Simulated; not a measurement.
C15H24CrN3O3⁻, that is mer-Cr(acnac)3 with one electron more. The state is a quintet with charge -1. Geometry PBE-D4/def2-SVP, that of the neutral quartet; atoms count from 1.

```csv
atom,x (Å),y (Å),z (Å)
Cr1,-0.0070,-0.0248,0.0110
O2,-1.5019,-0.2047,-1.2575
C3,-2.7251,0.1728,-1.1221
C4,-3.5861,-0.0218,-2.3506
C5,-3.2845,0.7239,0.0453
C6,-2.5734,0.9200,1.2618
C7,-3.3277,1.4249,2.4741
N8,-1.2816,0.6596,1.3795
H9,-4.6451,0.2472,-2.1811
H10,-3.1843,0.5924,-3.1832
H11,-3.5227,-1.0785,-2.6825
H12,-4.3502,0.9874,0.0293
H13,-4.3828,1.6597,2.2409
H14,-2.8465,2.3391,2.8813
H15,-3.3136,0.6622,3.2816
H16,-0.8910,0.8067,2.3179
O17,1.2658,-0.6395,-1.3660
C18,1.9498,0.0413,-2.2141
C19,2.8123,-0.7863,-3.1423
C20,1.9431,1.4421,-2.3295
C21,1.1572,2.3065,-1.5203
C22,1.2587,3.8010,-1.7479
N23,0.3433,1.8638,-0.5769
H24,3.4141,-0.1694,-3.8352
H25,3.4880,-1.4301,-2.5423
H26,2.1667,-1.4695,-3.7325
H27,2.5826,1.8998,-3.0956
H28,1.9413,4.0512,-2.5808
H29,1.6306,4.3064,-0.8319
H30,0.2597,4.2284,-1.9754
H31,-0.1604,2.6047,-0.0758
O32,1.4158,0.0950,1.3590
C33,1.9451,-0.8484,2.0640
C34,3.1188,-0.4117,2.9128
C35,1.5208,-2.1848,2.0903
C36,0.4191,-2.6947,1.3432
C37,0.0697,-4.1623,1.4758
N38,-0.2990,-1.9376,0.5376
H39,3.4876,-1.2127,3.5801
H40,3.9486,-0.0815,2.2531
H41,2.8301,0.4707,3.5201
H42,2.0633,-2.8835,2.7407
H43,0.6699,-4.6663,2.2558
H44,0.2465,-4.6860,0.5126
H45,-1.0048,-4.2870,1.7241
H46,-1.0608,-2.4254,0.0513
```

Single mean-field runs in def2-TZVP are fitted with def2-universal-jkfit. The highest occupied level of the charge -1 quintet lies above zero (up to 1.81 eV). By energy differences it is unbound by 0.55 eV (vertical, against the charge 0 quartet, at PBE0-D4/def2-TZVP) and held by the finite basis.

Estimate the Mulliken populations of the heavy atoms from the PBE0/def2-TZVP orbitals of the program.


```json
{"atom": "Cr1", "charge (e)": "0.33", "spin (α − β)": "3.20", "d electrons": "4.45"}
{"atom": "O2", "charge (e)": "-0.45", "spin (α − β)": "0.04", "d electrons": "–"}
{"atom": "C3", "charge (e)": "0.35", "spin (α − β)": "0.29", "d electrons": "–"}
{"atom": "C4", "charge (e)": "-0.38", "spin (α − β)": "-0.03", "d electrons": "–"}
{"atom": "C5", "charge (e)": "-0.40", "spin (α − β)": "-0.14", "d electrons": "–"}
{"atom": "C6", "charge (e)": "0.23", "spin (α − β)": "0.29", "d electrons": "–"}
{"atom": "C7", "charge (e)": "-0.42", "spin (α − β)": "-0.03", "d electrons": "–"}
{"atom": "N8", "charge (e)": "-0.39", "spin (α − β)": "0.03", "d electrons": "–"}
{"atom": "O17", "charge (e)": "-0.39", "spin (α − β)": "-0.02", "d electrons": "–"}
{"atom": "C18", "charge (e)": "0.43", "spin (α − β)": "0.08", "d electrons": "–"}
{"atom": "C19", "charge (e)": "-0.39", "spin (α − β)": "-0.01", "d electrons": "–"}
{"atom": "C20", "charge (e)": "-0.44", "spin (α − β)": "-0.02", "d electrons": "–"}
{"atom": "C21", "charge (e)": "0.30", "spin (α − β)": "0.08", "d electrons": "–"}
{"atom": "C22", "charge (e)": "-0.43", "spin (α − β)": "-0.01", "d electrons": "–"}
{"atom": "N23", "charge (e)": "-0.29", "spin (α − β)": "-0.07", "d electrons": "–"}
{"atom": "O32", "charge (e)": "-0.44", "spin (α − β)": "0.00", "d electrons": "–"}
{"atom": "C33", "charge (e)": "0.38", "spin (α − β)": "0.14", "d electrons": "–"}
{"atom": "C34", "charge (e)": "-0.38", "spin (α − β)": "-0.02", "d electrons": "–"}
{"atom": "C35", "charge (e)": "-0.41", "spin (α − β)": "-0.06", "d electrons": "–"}
{"atom": "C36", "charge (e)": "0.27", "spin (α − β)": "0.13", "d electrons": "–"}
{"atom": "C37", "charge (e)": "-0.43", "spin (α − β)": "-0.01", "d electrons": "–"}
{"atom": "N38", "charge (e)": "-0.30", "spin (α − β)": "-0.03", "d electrons": "–"}
```
Mulliken values depend strongly on the basis.

Where does the spin sit?

Summed by element: Cr 3.20, O 0.02, C 0.67, N -0.07, H 0.19, of 4 unpaired in all. Largest on single atoms: Cr1 3.20, C3 0.29, C6 0.29.

And the Mayer bond orders between heavy atoms (over 0.3)?

Cr1–O2 0.68 (1.97 Å); Cr1–N8 0.67 (1.99 Å); Cr1–O17 0.61 (1.97 Å); Cr1–N23 0.60 (2.01 Å); Cr1–O32 0.63 (1.96 Å); Cr1–N38 0.61 (2.01 Å); O2–C3 1.22 (1.29 Å); C3–C4 0.99 (1.51 Å); C3–C5 1.41 (1.41 Å); C5–C6 1.36 (1.42 Å); C6–C7 0.96 (1.51 Å); C6–N8 1.34 (1.32 Å); O17–C18 1.32 (1.28 Å); C18–C19 0.96 (1.51 Å); C18–C20 1.44 (1.41 Å); C20–C21 1.34 (1.42 Å); C21–C22 0.93 (1.52 Å); C21–N23 1.52 (1.32 Å); O32–C33 1.29 (1.29 Å); C33–C34 0.97 (1.51 Å); C33–C35 1.45 (1.40 Å); C35–C36 1.32 (1.43 Å); C36–C37 0.93 (1.51 Å); C36–N38 1.49 (1.32 Å).
